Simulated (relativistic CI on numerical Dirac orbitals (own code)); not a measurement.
**Level scheme of Ts⁶⁰⁺**

Computed by Dirac-Coulomb-Breit CI, separate exchange-only KLI orbitals for each configuration, QED by a radiative potential, unscaled Slater integrals (own radial code, finite nucleus).

Configurations in the expansion (outside the closed core [Ar] 3d10): 4s²4p⁶4d¹⁰4f¹¹, 4s²4p⁶4d⁹4f¹², 4s²4p⁶4d⁸4f¹³, 4s²4p⁶4d¹⁰4f¹⁰5s, 4s²4p⁶4d¹⁰4f⁹5s², 4s²4p⁵4d¹⁰4f¹², 4s²4p⁶4d¹⁰4f¹⁰5p, 4s²4p⁶4d⁹4f¹⁰5s², 4s²4p⁴4d¹⁰4f¹³, 4s4p⁶4d¹⁰4f¹², 4s²4p⁵4d⁹4f¹³, 4p⁶4d¹⁰4f¹³, 4s4p⁶4d⁹4f¹³, 4s4p⁵4d¹⁰4f¹³, 4s4p⁶4d¹⁰4f¹¹5s, 4p⁶4d¹⁰4f¹²5s. Levels of other configurations are missing.

The lowest level is 4s²4p⁶4d¹⁰4f¹¹ ⁴I°15/2, with 72 % of that term; Hund's rules for 4s²4p⁶4d¹⁰4f¹¹ give ⁴I° with J = 15/2, in agreement.

| No. | Configuration | Term | J | E (10³ cm⁻¹) | % | Next component (%) | Landé g |
| --- | --- | --- | --- | --- | --- | --- | --- |
| 1 | 4s²4p⁶4d¹⁰4f¹¹ | ⁴I° | 15/2 | 0.0 | 72 | 26 ²K° | 1.149 |
| 2 | 4s²4p⁶4d¹⁰4f¹¹ | ²G° | 9/2 | 51.2 | 47 | 33 ⁴F° | 1.136 |
| 3 | 4s²4p⁶4d¹⁰4f¹¹ | ²H° | 11/2 | 74.9 | 50 | 39 ⁴G° | 1.133 |
| 4 | 4s²4p⁶4d¹⁰4f¹¹ | ²P° | 3/2 | 85.9 | 39 | 38 ²D° | 1.155 |
| 5 | 4s²4p⁶4d¹⁰4f¹¹ | ²D° | 5/2 | 155.1 | 59 | 17 ⁴D° | 1.147 |
| 6 | 4s²4p⁶4d¹⁰4f¹¹ | ²F° | 7/2 | 194.1 | 51 | 19 ⁴D° | 1.142 |
| 7 | 4s²4p⁶4d¹⁰4f¹¹ | ⁴I° | 13/2 | 385.1 | 91 | 9 ²K° | 1.081 |
| 8 | 4s²4p⁶4d¹⁰4f¹¹ | ²H° | 9/2 | 435.0 | 40 | 37 ⁴F° | 1.039 |
| 9 | 4s²4p⁶4d¹⁰4f¹¹ | ²H° | 11/2 | 447.8 | 41 | 36 ⁴G° | 1.116 |
| 10 | 4s²4p⁶4d¹⁰4f¹¹ | ⁴F° | 7/2 | 453.3 | 61 | 33 ²G° | 1.098 |
| 11 | 4s²4p⁶4d¹⁰4f¹¹ | ²K° | 15/2 | 457.6 | 49 | 26 ⁴I° | 1.058 |
| 12 | 4s²4p⁶4d¹⁰4f¹¹ | ⁴S° | 3/2 | 462.8 | 48 | 25 ²D° | 1.318 |
| 13 | 4s²4p⁶4d¹⁰4f¹¹ | ⁴G° | 9/2 | 487.2 | 69 | 15 ⁴F° | 1.150 |
| 14 | 4s²4p⁶4d¹⁰4f¹¹ | ²D° | 5/2 | 493.3 | 55 | 30 ⁴F° | 1.150 |
| 15 | 4s²4p⁶4d¹⁰4f¹¹ | ²P° | 1/2 | 510.6 | 76 | 24 ⁴D° | 0.492 |
| 16 | 4s²4p⁶4d¹⁰4f¹¹ | ²I° | 13/2 | 516.2 | 72 | 28 ²K° | 1.026 |
| 17 | 4s²4p⁶4d¹⁰4f¹¹ | ²I° | 11/2 | 524.0 | 46 | 39 ²H° | 1.030 |
| 18 | 4s²4p⁶4d¹⁰4f¹¹ | ²L° | 17/2 | 532.1 | 100 |  | 1.047 |
| 19 | 4s²4p⁶4d¹⁰4f¹¹ | ⁴D° | 3/2 | 539.1 | 43 | 40 ²D° | 0.983 |
| 20 | 4s²4p⁶4d¹⁰4f¹¹ | ²F° | 5/2 | 547.1 | 37 | 30 ⁴G° | 0.903 |
| 21 | 4s²4p⁶4d¹⁰4f¹¹ | ⁴D° | 7/2 | 547.6 | 65 | 13 ⁴G° | 1.283 |
| 22 | 4s²4p⁶4d¹⁰4f¹¹ | ²H° | 9/2 | 595.9 | 55 | 39 ²G° | 0.987 |
| 23 | 4s²4p⁶4d¹⁰4f¹¹ | ²G° | 7/2 | 649.7 | 76 | 19 ²F° | 0.950 |
| 24 | 4s²4p⁶4d¹⁰4f¹¹ | ²F° | 5/2 | 758.1 | 91 | 4 ²D° | 0.857 |
| 25 | 4s²4p⁶4d¹⁰4f¹¹ | ⁴I° | 11/2 | 797.0 | 72 | 23 ²H° | 0.993 |
| 26 | 4s²4p⁶4d¹⁰4f¹¹ | ⁴I° | 9/2 | 832.0 | 41 | 33 ²G° | 0.969 |
| 27 | 4s²4p⁶4d¹⁰4f¹¹ | ⁴F° | 5/2 | 873.0 | 51 | 33 ²D° | 1.015 |
| 28 | 4s²4p⁶4d¹⁰4f¹¹ | ⁴F° | 3/2 | 876.2 | 33 | 31 ²P° | 1.146 |
| 29 | 4s²4p⁶4d¹⁰4f¹¹ | ²G° | 7/2 | 877.1 | 51 | 33 ⁴G° | 0.959 |
| 30 | 4s²4p⁶4d¹⁰4f¹¹ | ²K° | 13/2 | 879.0 | 64 | 27 ²I° | 0.976 |
| 31 | 4s²4p⁶4d¹⁰4f¹¹ | ²L° | 15/2 | 916.2 | 73 | 25 ²K° | 0.967 |
| 32 | 4s²4p⁶4d¹⁰4f¹¹ | ²F° | 7/2 | 929.7 | 41 | 37 ⁴G° | 1.093 |
| 33 | 4s²4p⁶4d¹⁰4f¹¹ | ²D° | 3/2 | 934.2 | 40 | 34 ⁴D° | 0.999 |
| 34 | 4s²4p⁶4d¹⁰4f¹¹ | ⁴D° | 5/2 | 937.5 | 39 | 29 ²D° | 1.069 |
| 35 | 4s²4p⁶4d¹⁰4f¹¹ | ⁴D° | 1/2 | 939.6 | 76 | 24 ²P° | 0.146 |
| 36 | 4s²4p⁶4d¹⁰4f¹¹ | ²H° | 11/2 | 944.1 | 47 | 46 ²I° | 1.014 |
| 37 | 4s²4p⁶4d¹⁰4f¹¹ | ²G° | 9/2 | 1001.7 | 61 | 30 ²H° | 1.040 |
| 38 | 4s²4p⁶4d¹⁰4f¹¹ | ²F° | 7/2 | 1146.0 | 77 | 16 ²G° | 1.110 |
| 39 | 4s²4p⁶4d¹⁰4f¹¹ | ²H° | 9/2 | 1231.1 | 45 | 37 ⁴I° | 0.871 |
| 40 | 4s²4p⁶4d¹⁰4f¹¹ | ²D° | 3/2 | 1317.1 | 53 | 18 ⁴F° | 0.866 |
| 41 | 4s²4p⁶4d¹⁰4f¹¹ | ²F° | 5/2 | 1380.6 | 55 | 22 ⁴G° | 0.864 |
| 42 | 4f¹⁰(5I)5s | ⁶I | 17/2 | 4210.8 | 47 | 40 ⁴K | 1.206 |
| 43 | 4f¹⁰(5I)5s | ⁴I | 15/2 | 4241.0 | 36 | 28 ²K | 1.102 |
| 44 | 4f¹⁰(3G)5s | ⁴G | 11/2 | 4292.9 | 47 | 17 ⁶F | 1.233 |
| 45 | 4f¹⁰(1D)5s | ²D | 5/2 | 4309.5 | 28 | 24 ⁴P | 1.334 |

Energies count from the lowest computed level; ° marks odd parity. Percentages are summed over parent terms; the parents shown are those of the largest component, closed shells are left out there.

The mean weight of the leading LS term, summed over parents, in these 45 levels is 56 %, and that of the leading jj configuration (from the same eigenvectors) 99 %, so jj coupling describes them better and the LS labels are nominal.

At this charge energies of transitions that change n are usually good to better than 1 %, and those within a shell (Δn = 0) to a few per cent.

LS names give the leading component of a level, which can be under half, so a name can repeat, a term be missing and a line seem to break the LS rules.

Run time: the calculation behind this took 1.4 s of wall time on one thread (processor not recorded).
